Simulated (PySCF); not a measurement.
A mixed set of molecules.

All values: B3LYP/def2-SVPD (PySCF) at GFN2-xTB geometries, gas phase, one conformer each. Core orbitals are frozen in the response; Δα² is half the sum of the squared differences of the principal polarisabilities.

(1) Rank by HOMO energy, highest first.
A. `C#CC#C/C=C\C#CC`
B. `C#Cc1ncc(F)o1`
C. `[H]/N=C/C#CC#N`
D. `Oc1cccc(Cl)c1`

(2) Rank by mean static polarisability, lowest first.
A. `[H]/N=C/C#CC#N`
B. `o1c(ncc1F)C#C`
C. `C#CC#C/C=C\C#CC`
D. `Oc1cccc(Cl)c1`

## Answers

(1) A (-6.23 eV), D (-6.64 eV), B (-6.96 eV), C (-8.43 eV).

(2) A (9.81 Å³), B (10.34 Å³), D (12.98 Å³), C (18.78 Å³).

All values together:

| SMILES | formula | μ (D) | HOMO (eV) | LUMO (eV) | α (Å³) | Δα (Å³) | electrons | α per electron (Å³) |
| --- | --- | --- | --- | --- | --- | --- | --- | --- |
| Oc1cccc(Cl)c1 | C6H5ClO | 0.91 | -6.64 | -0.84 | 12.98 | 8.20 | 66 | 0.197 |
| [H]/N=C/C#CC#N | C4H2N2 | 4.74 | -8.43 | -3.04 | 9.81 | 12.33 | 40 | 0.245 |
| C#Cc1ncc(F)o1 | C5H2FNO | 0.48 | -6.96 | -1.67 | 10.34 | 9.74 | 56 | 0.185 |
| C#CC#C/C=C\C#CC | C9H6 | 1.37 | -6.23 | -2.08 | 18.78 | 16.90 | 60 | 0.313 |

Conformers: `[OH:1][c:2]1[cH:3][cH:4][cH:5][c:6]([Cl:7])[cH:8]1` with H–O1–C2–C3 180°.

Timing: 4 timed runs behind this (TDDFT B3LYP/def2-SVPD; inputs of 8 to 15 atoms) took 8.7 to 50 s of wall time each, on one thread of Arm Neoverse V1 or Arm Neoverse V2 (where recorded). Some hosts were shared with other jobs.
